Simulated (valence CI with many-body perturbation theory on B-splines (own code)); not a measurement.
Results of a calculation; reference values are marked as such.
**Sensitivity of CI+MBPT for Es86+**

Method: configuration interaction combined with many-body perturbation theory (CI+MBPT): three valence electrons over a frozen Dirac-Fock core [Ne], radial functions for each j: 6 s, 6 p, 5 d, 3 f, 1 g, with the one-electron correlation potential Σ1, the two-electron term Σ2, the three-electron term Σ3, Breit, model QED; selected CI, second order for the rest, scaled by the run's own slope (own B-spline code, finite nucleus).

The last digits are not significant, and no measured levels were compared; by estimate large intervals hold to a few tenths of a per cent, small ones and those within an open d or f shell to about a per cent.

The reference run has the lowest level (3s^2 3p1/2) J=1/2 and an ionisation energy of 14026.9 eV. Its largest variational space holds 2877 state functions.

Levels are named by their leading jj configuration (3d3/2^4 stands for four electrons in 3d with j = 3/2), which in mixed levels can hold well under half, so a name can repeat and another be missing. Letters in brackets count levels of one name in rising energy.

Changed runs:
A. Davidson tolerance 2e-05 → 0.0003
B. correlating orbitals by l 3 3 3 2 1 → 4 4 3 0 0
C. Breit term on → off
D. scale of Σ1 1 → 0 (bad on purpose)

Excitation energies of the reference run in cm⁻¹, and shifts in cm⁻¹:

```csv
Level,Reference,A,B,C,D
(3s 3p1/2^2) J=1/2,2228950,0,+295,-107583,+3192
(3s^2 3p3/2) J=3/2,12417600,0,-177,+136900,-3726
(3s 3p1/2 3p3/2) J=3/2 [a],14260000,0,-727,+35430,-559
(3s 3p1/2 3p3/2) J=5/2,14483200,0,-1.2,+51672,-567
(3s 3p1/2 3p3/2) J=3/2 [b],14659300,0,+140,+70456,-630
(3s 3p1/2 3p3/2) J=1/2,14839300,0,+382,+33312,-568
(3s^2 3d3/2) J=3/2,15232600,0,+2749,+115082,-759
(3s 3p1/2 3d3/2) J=3/2 [a],16695300,0,+217,+26219,+2369
(3p1/2^2 3p3/2) J=3/2,16938100,0,+615,-24796,+2479
(3s 3p1/2 3d3/2) J=5/2,16938100,0,+1390,+57742,+2347
(3s 3p1/2 3d3/2) J=1/2,17278200,0,+2708,+36341,+2337
(3s 3p1/2 3d3/2) J=3/2 [b],17439700,0,+2595,+17817,+2380
Ionisation energy (eV),14026.9,0,-0.11,+30.7,-1.5
```

No effect on these energies: A.

Time and hardware: 4 timed runs behind this took 6.3 to 6.9 s of wall time each, on one thread of Arm Neoverse V2. The hosts were shared with other jobs.
